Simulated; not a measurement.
Computed with an electronic-structure code on PBE0-D4/def2-TZVP structures; ΔE is electronic, products minus reactants. CCSD(T)/CBS is the MP2 limit (def2-TZVPP, def2-QZVPP) plus CCSD(T) − MP2 in def2-TZVPP, frozen cores. This one scheme is used for every species. DFT in def2-TZVPP. Each species was taken in one conformer, which may not be the lowest.

`CO[Si](F)(Cl)Cl` + `N#CCC#N` → `N#C[Si](F)(Cl)Cl` + `COCC#N`  (formal exchange of groups at the Si–O bond)

| species | B2PLYP energy (Eh) |
| --- | --- |
| `CO[Si](F)(Cl)Cl` | -1424.71272 |
| `N#CCC#N` | -224.89423 |
| `N#C[Si](F)(Cl)Cl` | -1402.38820 |
| `COCC#N` | -247.16816 |

Work out ΔE.

ΔE = (-1402.38820) + (-247.16816) − (-1424.71272) − (-224.89423) = 0.05059 Eh = +132.8 kJ/mol. CCSD(T)/CBS gives +133.7 kJ/mol.

What do rigid-rotor, harmonic-oscillator terms from PBE0-D4/def2-TZVP frequencies (298.15 K, 1 bar) make of the CCSD(T)/CBS value? (An estimate is asked.)

The program gave: ΔZPE = +0.2 kJ/mol, ΔH = +133.3 kJ/mol, ΔS = -2 J/(mol·K), ΔG = +133.9 kJ/mol.

Largest T1 diagnostic among the species: 0.014.

In def2-TZVPP, CCSD(T) changes the Hartree–Fock value by −12.3 kJ/mol (the triples alone add −3.5 kJ/mol) and MP2 changes it by −7.5 kJ/mol. From BLYP to BHLYP (50 % exact exchange), in def2-TZVPP and without D4, ΔE moves by +14.1 kJ/mol.

Wall times of runs on species here (6 to 10 atoms): PBE0-D4/def2-TZVPP single point (4 runs), 1.3 to 5.5 s each; PBE0-D4/def2-TZVP vibrational analysis (4 runs), 45 s to 5.5 min each. They ran on 2 to 4 threads of Arm Neoverse V1 (where recorded). Some hosts were shared, so the times are rough. The program was a development build.
